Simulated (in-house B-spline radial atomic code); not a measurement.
Ionisation energies along the 62-electron series, configuration [Kr] 4d10 4f14 5s2, as differences of self-consistent energies. Dirac energy differences include first-order Breit, QED and recoil terms. NIST's values go from ground level to ground level; the uncertainty of those that are theory runs from under 0.1 % in few-electron ions to several per cent in heavy many-electron ones. Computed with an all-electron radial atomic-structure program (B-spline basis): Dirac-Hartree-Fock, average of the configuration, finite nuclei.

For ions that NIST doesn't list, the configuration is carried over from the isoelectronic series.

```json
{"ion": "Bk35+", "configuration after": "[Kr] 4d10 4f14 5s1", "ionisation energy (eV)": "1350.3", "IE/(q+1)² (eV)": "1.0419", "-ε less Coulomb ΔSCF (eV)": "0.51523", "Breit and QED recoil part (eV)": "-2.5746", "tabulated value (eV)": "1360", "tabulated kind": "tabulated theory", "computed minus tabulated (eV)": "-10"}
{"ion": "Cf36+", "configuration after": "[Kr] 4d10 4f14 5s1", "ionisation energy (eV)": "1415.1", "IE/(q+1)² (eV)": "1.0337", "-ε less Coulomb ΔSCF (eV)": "0.52093", "Breit and QED recoil part (eV)": "-2.7338", "tabulated value (eV)": "1420", "tabulated kind": "tabulated theory", "computed minus tabulated (eV)": "-5"}
{"ion": "Es37+", "configuration after": "[Kr] 4d10 4f14 5s1", "ionisation energy (eV)": "1481.6", "IE/(q+1)² (eV)": "1.0261", "-ε less Coulomb ΔSCF (eV)": "0.52697", "Breit and QED recoil part (eV)": "-2.9003", "tabulated value (eV)": "1480", "tabulated kind": "tabulated theory", "computed minus tabulated (eV)": "2"}
{"ion": "Fm38+", "configuration after": "[Kr] 4d10 4f14 5s1", "ionisation energy (eV)": "1549.8", "IE/(q+1)² (eV)": "1.0189", "-ε less Coulomb ΔSCF (eV)": "0.53333", "Breit and QED recoil part (eV)": "-3.0739", "tabulated value (eV)": "1550", "tabulated kind": "tabulated theory", "computed minus tabulated (eV)": "0"}
{"ion": "Md39+", "configuration after": "[Kr] 4d10 4f14 5s1", "ionisation energy (eV)": "?", "IE/(q+1)² (eV)": "?", "-ε less Coulomb ΔSCF (eV)": "?", "Breit and QED recoil part (eV)": "?", "tabulated value (eV)": "?", "tabulated kind": "tabulated theory", "computed minus tabulated (eV)": "?"}
{"ion": "No40+", "configuration after": "[Kr] 4d10 4f14 5s1", "ionisation energy (eV)": "1691.4", "IE/(q+1)² (eV)": "1.0062", "-ε less Coulomb ΔSCF (eV)": "0.5471", "Breit and QED recoil part (eV)": "-3.4451", "tabulated value (eV)": "1680", "tabulated kind": "tabulated theory", "computed minus tabulated (eV)": "11"}
{"ion": "Lr41+", "configuration after": "[Kr] 4d10 4f14 5s1", "ionisation energy (eV)": "1764.8", "IE/(q+1)² (eV)": "1.0005", "-ε less Coulomb ΔSCF (eV)": "0.55446", "Breit and QED recoil part (eV)": "-3.642", "tabulated value (eV)": "1760", "tabulated kind": "tabulated theory", "computed minus tabulated (eV)": "5"}
{"ion": "Rf42+", "configuration after": "[Kr] 4d10 4f14 5s1", "ionisation energy (eV)": "1840.1", "IE/(q+1)² (eV)": "0.99518", "-ε less Coulomb ΔSCF (eV)": "0.56221", "Breit and QED recoil part (eV)": "-3.8479", "tabulated value (eV)": "-", "tabulated kind": "-", "computed minus tabulated (eV)": "-"}
{"ion": "Db43+", "configuration after": "[Kr] 4d10 4f14 5s1", "ionisation energy (eV)": "1917.2", "IE/(q+1)² (eV)": "0.99028", "-ε less Coulomb ΔSCF (eV)": "0.57033", "Breit and QED recoil part (eV)": "-4.0624", "tabulated value (eV)": "-", "tabulated kind": "-", "computed minus tabulated (eV)": "-"}
{"ion": "Sg44+", "configuration after": "[Kr] 4d10 4f14 5s1", "ionisation energy (eV)": "1996.2", "IE/(q+1)² (eV)": "0.98576", "-ε less Coulomb ΔSCF (eV)": "0.57883", "Breit and QED recoil part (eV)": "-4.2856", "tabulated value (eV)": "-", "tabulated kind": "-", "computed minus tabulated (eV)": "-"}
{"ion": "Bh45+", "configuration after": "[Kr] 4d10 4f14 5s1", "ionisation energy (eV)": "?", "IE/(q+1)² (eV)": "?", "-ε less Coulomb ΔSCF (eV)": "?", "Breit and QED recoil part (eV)": "?", "tabulated value (eV)": "-", "tabulated kind": "-", "computed minus tabulated (eV)": "-"}
{"ion": "Hs46+", "configuration after": "[Kr] 4d10 4f14 5s1", "ionisation energy (eV)": "2159.9", "IE/(q+1)² (eV)": "0.97777", "-ε less Coulomb ΔSCF (eV)": "0.59702", "Breit and QED recoil part (eV)": "-4.7597", "tabulated value (eV)": "-", "tabulated kind": "-", "computed minus tabulated (eV)": "-"}
{"ion": "Mt47+", "configuration after": "[Kr] 4d10 4f14 5s1", "ionisation energy (eV)": "?", "IE/(q+1)² (eV)": "?", "-ε less Coulomb ΔSCF (eV)": "?", "Breit and QED recoil part (eV)": "?", "tabulated value (eV)": "-", "tabulated kind": "-", "computed minus tabulated (eV)": "-"}
{"ion": "Ds48+", "configuration after": "[Kr] 4d10 4f14 5s1", "ionisation energy (eV)": "2331.5", "IE/(q+1)² (eV)": "0.97105", "-ε less Coulomb ΔSCF (eV)": "0.61674", "Breit and QED recoil part (eV)": "-5.2684", "tabulated value (eV)": "-", "tabulated kind": "-", "computed minus tabulated (eV)": "-"}
{"ion": "Rg49+", "configuration after": "[Kr] 4d10 4f14 5s1", "ionisation energy (eV)": "2420.4", "IE/(q+1)² (eV)": "0.96818", "-ε less Coulomb ΔSCF (eV)": "0.62732", "Breit and QED recoil part (eV)": "-5.5384", "tabulated value (eV)": "-", "tabulated kind": "-", "computed minus tabulated (eV)": "-"}
{"ion": "Cn50+", "configuration after": "[Kr] 4d10 4f14 5s1", "ionisation energy (eV)": "2511.5", "IE/(q+1)² (eV)": "0.96558", "-ε less Coulomb ΔSCF (eV)": "0.63834", "Breit and QED recoil part (eV)": "-5.8172", "tabulated value (eV)": "-", "tabulated kind": "-", "computed minus tabulated (eV)": "-"}
{"ion": "Fl52+", "configuration after": "[Kr] 4d10 4f14 5s1", "ionisation energy (eV)": "2700.1", "IE/(q+1)² (eV)": "0.96124", "-ε less Coulomb ΔSCF (eV)": "0.66187", "Breit and QED recoil part (eV)": "-6.4037", "tabulated value (eV)": "-", "tabulated kind": "-", "computed minus tabulated (eV)": "-"}
{"ion": "Mc53+", "configuration after": "[Kr] 4d10 4f14 5s1", "ionisation energy (eV)": "2797.9", "IE/(q+1)² (eV)": "0.95948", "-ε less Coulomb ΔSCF (eV)": "0.67446", "Breit and QED recoil part (eV)": "-6.712", "tabulated value (eV)": "-", "tabulated kind": "-", "computed minus tabulated (eV)": "-"}
{"ion": "Lv54+", "configuration after": "[Kr] 4d10 4f14 5s1", "ionisation energy (eV)": "2897.9", "IE/(q+1)² (eV)": "0.95798", "-ε less Coulomb ΔSCF (eV)": "0.68755", "Breit and QED recoil part (eV)": "-7.0286", "tabulated value (eV)": "-", "tabulated kind": "-", "computed minus tabulated (eV)": "-"}
{"ion": "Ts55+", "configuration after": "[Kr] 4d10 4f14 5s1", "ionisation energy (eV)": "3000.3", "IE/(q+1)² (eV)": "0.95674", "-ε less Coulomb ΔSCF (eV)": "0.70126", "Breit and QED recoil part (eV)": "-7.3549", "tabulated value (eV)": "-", "tabulated kind": "-", "computed minus tabulated (eV)": "-"}
{"ion": "Og56+", "configuration after": "[Kr] 4d10 4f14 5s1", "ionisation energy (eV)": "3105.2", "IE/(q+1)² (eV)": "0.95575", "-ε less Coulomb ΔSCF (eV)": "0.71558", "Breit and QED recoil part (eV)": "-7.69", "tabulated value (eV)": "-", "tabulated kind": "-", "computed minus tabulated (eV)": "-"}
```

(1) Fill in the row of Md39+.

(2) Fill in the row of Bh45+.

(3) Fill in the row of Mt47+.

Results:

(1) ionisation energy (eV): 1619.7; IE/(q+1)² (eV): 1.0123; -ε less Coulomb ΔSCF (eV): 0.54004; Breit and QED recoil part (eV): -3.2555; tabulated value (eV): 1620; computed minus tabulated (eV): 0.

(2) ionisation energy (eV): 2077.0; IE/(q+1)² (eV): 0.98159; -ε less Coulomb ΔSCF (eV): 0.58771; Breit and QED recoil part (eV): -4.5179.

(3) ionisation energy (eV): 2244.7; IE/(q+1)² (eV): 0.97425; -ε less Coulomb ΔSCF (eV): 0.60665; Breit and QED recoil part (eV): -5.0091.

Timing: 42 timed runs behind this took 0.63 to 1.9 s of wall time each (median 0.88 s), on one thread (processor not recorded).
